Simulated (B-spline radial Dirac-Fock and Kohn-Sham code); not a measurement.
**X-ray lines that fill the K vacancy in Ac⁺**

System: the Ac⁺ ion, configuration [Rn] 5f1 7s1 (an excited configuration).

These are calculated numbers from a radial finite-basis atomic code; the model is one-electron (LDA, Dirac) transition rates at Dirac-Fock energies.

```tsv
line	multipole	energy (eV)	width (meV)	share (%)
K-L1	M1	86899.7	71.2	0.0896
Kα2 (K-L2)	E1	87669.9	23600	29.7
Kα1 (K-L3)	E1	90881.7	38400	48.4
K-M1	M1	101743.0	22.7	0.0286
Kβ3 (K-M2)	E1	102089.6	4330	5.44
Kβ1 (K-M3)	E1	102829.8	8510	10.7
Kβ5'' (K-M4)	E2	103380.7	143	0.180
Kβ5' (K-M5)	E2	103531.2	167	0.210
Kβ2'' (K-N2)	E1	105631.2	1070	1.34
Kβ2' (K-N3)	E1	105822.4	2160	2.72
K-N4	E2	106071.5	40.9	0.0515
K-N5	E2	106106.9	47.7	0.0600
K-O2	E1	106534.0	245	0.309
K-O3	E1	106576.3	492	0.619
K-P2	E1	106728.3	41.6	0.0523
K-P3	E1	106735.1	79.0	0.0994
```

The listed lines hold 100.0 % of the radiative rate. The radiative width is 79.5 eV in the length form and 81.3 eV in the velocity form; the two differ because the transition energies are not eigenvalue differences of the potential that gave the orbitals. Kα2/Kα1 is 0.614 and Kβ/Kα is 0.280.
